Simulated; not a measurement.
Reaction (formal exchange of groups at a B–Si bond): `BO[SiH2]B` + `C=C[SiH2][SiH3]` → `BC(=C)[SiH2][SiH3]` + `BO[SiH3]`

Program: an electronic-structure code. Geometries: PBE0-D4/def2-TZVP. ΔE: electronic, gas phase. CCSD(T)/CBS is the MP2 limit (def2-TZVPP, def2-QZVPP) plus CCSD(T) − MP2 in def2-TZVPP, frozen cores. Functionals use def2-TZVPP. Each species was taken in one conformer, which may not be the lowest.

Task: Is it downhill or uphill in electronic energy at CCSD(T)/CBS, and by how much? (Estimate.)

Result: the program gave: Downhill: ΔE = -11.7 kcal/mol.

Task: What do these levels give: PBE0-D4, ωB97M-V, B2PLYP, HF/def2-TZVPP, CCSD/def2-TZVPP, CCSD(T)/def2-TZVPP? (Estimate.)

Result: The calculation gave: PBE0-D4 -10.8, ωB97M-V -12.2, B2PLYP -12.1, HF/def2-TZVPP -11.9, CCSD/def2-TZVPP -11.3, CCSD(T)/def2-TZVPP -11.9 kcal/mol.

Largest T1 diagnostic among the species: 0.013.

The D4 term adds −1.1 kcal/mol with B3LYP and −0.6 kcal/mol with PBE0; it sums over pairs of atoms, weighted by their polarisabilities, and B3LYP, whose exchange is more repulsive, gets the larger term.

B3LYP here is the variant with VWN-RPA as its local correlation; programs differ in this.

Wall times of runs on species here (8 to 14 atoms): PBE0-D4/def2-TZVPP single point (4 runs), 1 to 5.5 s each; PBE0-D4/def2-TZVP vibrational analysis (3 runs), 25 s to 2.2 min each. They ran on 2 to 4 threads of Arm Neoverse V1 or Arm Neoverse V2 (where recorded). Some hosts were shared, so the times are rough. The program was a development build.
